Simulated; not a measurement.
Reaction (cleavage of the Si–Si bond): `N[Si](N)([SiH3])[SiH3]` + `CS[Si]O` → `CS[Si]O[SiH3]` + `N[SiH](N)[SiH3]`

Calculated with an electronic-structure code (gas phase, PBE0-D4/def2-TZVP geometries, no zero-point term in ΔE). CBS: MP2 limit from def2 TZ/QZ plus the TZ coupled-cluster correction, frozen cores. This one scheme is used for every species. DFT in def2-TZVPP. One conformer a species, not always the lowest.

```csv
level,ΔE (eV)
PBE-D4,-0.70
ωB97X-V,-0.96
ωB97M-V,-1.00
B2PLYP,-1.06
r2SCAN,-0.91
HF/def2-QZVPP,-1.33
MP2/def2-QZVPP,-1.06
CCSD/CBS(def2),-1.03
```

Problem. What does CCSD(T)/CBS give? (Best estimate.)

Solution. The calculation gave: -0.99 eV. The listed levels differ from it by 0.29, 0.03, -0.01, -0.07, 0.08, -0.34, -0.07, -0.04 eV.

Largest T1 diagnostic among the species: 0.014.

In def2-TZVPP, CCSD(T) changes the Hartree–Fock value by +0.30 eV (the triples alone add +0.04 eV) and MP2 changes it by +0.24 eV. From PBE to PBE0 (25 % exact exchange), in def2-TZVPP and without D4, ΔE moves by −0.09 eV.

CCSD(T)/CBS has its own doubt, a few kJ/mol and more with outer-core shells, so smaller differences from it don't rank the levels.

Wall-clock times of runs on species here: PBE0-D4/def2-TZVP vibrational analysis (2 runs), 2.1 min each. They ran on 4 threads of Intel Xeon Platinum 8488C (where recorded). Some shared hosts; development build.
